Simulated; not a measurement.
`CN[SiH2]O` + `[NH2][GaH][OH]` → `[NH2][GaH][O][SiH2]O` + CH₃NH₂  (ligand exchange at the Si–N bond)

Calculated with an electronic-structure code (gas phase, PBE0-D4/def2-TZVP geometries, no zero-point term in ΔE). CCSD(T)/CBS adds triple-zeta CCSD(T) − MP2 to the extrapolated MP2 energy (def2 sets, frozen cores). Functionals use def2-TZVPP. B3LYP here is the variant with VWN-RPA as its local correlation; programs differ in this. For Ga outer-core shells are correlated without core-valence functions, which leaves a few kJ/mol of doubt a bond. Scalar relativity is left out up to krypton. Each species was taken in one conformer, which may not be the lowest.

```csv
level,ΔE (kcal/mol)
PBE-D4,-14.6
B3LYP-D4,-16.8
PBE0,-15.1
B3LYP,-15.9
MP2/def2-TZVPP,-16.5
SCS-MP2/def2-QZVPP,-16.6
HF/CBS(def2),-19.0
CCSD/CBS(def2),-16.5
```

Task: What does CCSD(T)/CBS give? (Best estimate.)

Result: Computed: -16.3 kcal/mol. The listed levels differ from it by 1.7, -0.5, 1.2, 0.4, -0.2, -0.3, -2.7, -0.2 kcal/mol.

Largest T1 diagnostic among the species: 0.014.

From PBE to PBE0 (25 % exact exchange), in def2-TZVPP and without D4, ΔE moves by −1.0 kcal/mol. The D4 term adds −1.0 kcal/mol with B3LYP and −0.5 kcal/mol with PBE0; it sums over pairs of atoms, weighted by their polarisabilities, and B3LYP, whose exchange is more repulsive, gets the larger term. In def2-TZVPP, CCSD(T) changes the Hartree–Fock value by +2.0 kcal/mol (the triples alone add +0.2 kcal/mol) and MP2 changes it by +2.4 kcal/mol.

CCSD(T)/CBS has its own doubt, a few kJ/mol and more with outer-core shells, so smaller differences from it don't rank the levels.

Wall-clock times of runs on species here (7 to 11 atoms): PBE-D4/def2-TZVPP single point (4 runs), 1.1 to 2.8 s each; B3LYP-D4/def2-TZVPP single point (4 runs), 1.5 to 6 s each; PBE0-D4/def2-TZVP relaxation (4 runs), 4.4 to 39 s each; CCSD(T)/def2-TZVPP single point (4 runs), 7 s to 5.7 min each. They ran on 2 to 4 threads of Arm Neoverse V2 (where recorded). Some hosts were shared, and the program was a development build.
